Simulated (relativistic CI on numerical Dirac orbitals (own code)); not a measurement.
**One change at a time: Md LV**

Base calculation: Dirac-Coulomb-Breit CI, orbitals from a KLI potential per configuration, QED by a radiative potential, unscaled Slater integrals.

CI space (outside the closed core [Ar] 3d10): 4s²4p⁶4d¹⁰4f, 4s²4p⁶4d⁹4f², 4s²4p⁵4d¹⁰4f², 4s²4p⁶4d¹⁰5s, 4s²4p⁶4d¹⁰5p, 4s4p⁶4d¹⁰4f², 4s²4p⁶4d⁹4f5s, 4s²4p⁶4d¹⁰5d, 4s²4p⁶4d⁹4f5p, 4s²4p⁶4d¹⁰5f, 4s²4p⁶4d¹⁰5g, 4s²4p⁵4d¹⁰4f5s, 4s²4p⁶4d¹⁰6s, 4s²4p⁶4d¹⁰6p, 4s²4p⁶4d⁹4f5f, 4s²4p⁶4d¹⁰6d, 4s²4p⁶4d¹⁰6f, 4s4p⁶4d¹⁰5s², 4s²4p⁶4d¹⁰7s, 4s²4p⁶4d¹⁰7p, 4s4p⁶4d¹⁰4f5p, 4s4p⁶4d¹⁰5p², 4s²4p⁶4d¹⁰8s, 4p⁶4d¹⁰4f³, 4p⁶4d⁹4f⁴, 4p⁵4d¹⁰4f⁴, 4p⁶4d⁹4f³5s. Double excitations out of closed p, d and f shells are left out; levels of such configurations are missing from the list, as are those of other unlisted configurations, and high levels can miss mixing partners. These lack a partner that the ground configuration has and come out too high: 4s²4p⁶4d⁹4f5p, 4s²4p⁵4d¹⁰4f5s, 4s²4p⁶4d⁹4f5f.

The lowest level and the first level of each name with at least 55 % of one term (blank where a level has no safe partner in the second run):

```csv
Level,Base (eV),Shift (eV)
4s²4p⁶4d¹⁰4f ²F°5/2,0.000,0.000
4s²4p⁶4d¹⁰4f ²F°7/2,26.335,0.000
4s²4p⁶4d⁹4f² ⁴F3/2,328.793,-0.158
4s²4p⁶4d⁹4f² ⁴P1/2,345.586,-0.055
4s²4p⁶4d⁹4f² ⁴K15/2,357.417,-0.226
4s²4p⁶4d⁹4f² ²L17/2,363.939,-0.218
4s²4p⁶4d⁹4f² ²D3/2,365.411,-0.137
4s²4p⁶4d⁹4f² ⁴K17/2,383.858,-0.223
```

At this charge energies of transitions that change n are usually good to better than 1 %, and those within a shell (Δn = 0) to a few per cent.

One thing was changed in a second run, which moved the levels as shown. Which?
A. P86 correlation estimate
B. configuration mixing switched off
C. Breit term removed
D. QED terms removed
E. non-relativistic limit

B. Configuration mixing switched off. Without mixing, levels that were pushed by configurations of the same parity and J return to their single-configuration places.

LS names give the leading component of a level, which can be under half, so a name can repeat, a term be missing and a line seem to break the LS rules.

Run times: two timed runs behind this took 2.3 s of wall time each, on one thread of Intel Xeon 6975P-C (Granite Rapids). The hosts were shared, so the times are rough.
